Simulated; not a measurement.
MgMeEt (C₃H₈Mg). Total charge 0; singlet. Geometry PBE-D4/def2-SVP, basis def2-TZVP.

```json
{"run": "A", "HOMO (eV)": "-5.73", "LUMO (eV)": "-0.90"}
{"run": "B", "HOMO (eV)": "-6.12", "LUMO (eV)": "-0.56"}
{"run": "C", "HOMO (eV)": "-5.18", "LUMO (eV)": "-0.78"}
{"run": "D", "HOMO (eV)": "-8.84", "LUMO (eV)": "1.26"}
{"run": "E", "HOMO (eV)": "-5.26", "LUMO (eV)": "-1.22"}
{"run": "F", "HOMO (eV)": "-5.13", "LUMO (eV)": "-1.33"}
```

HSE06 is defined as in plane-wave codes, on full-range PBE exchange.

The runs used B97M-V, HF, HSE06, LDA (SPW92), PBE0, r2SCAN. Estimate which is which.

A HSE06 (range-separated); B PBE0 (25 % exact exchange); C r2SCAN (0 % exact exchange); D HF (100 % exact exchange); E B97M-V (0 % exact exchange); F LDA (SPW92) (0 % exact exchange). Exact exchange lowers occupied and raises empty levels; among semilocal functionals meta-GGAs tend to open the gap a little, and such runs are hard to tell apart. The gap grows from 3.80 eV (LDA (SPW92)) to 10.10 eV (HF).

Cost: 6 timed runs behind this (inputs of 12 atoms) took 1.8 to 9 s of wall time each (median 3.6 s), on 4 threads of Intel Xeon at 2.5 GHz. For example: B97M-V/def2-TZVP single point, 9 s. The hosts were shared, so the times are rough. The program was a development build.
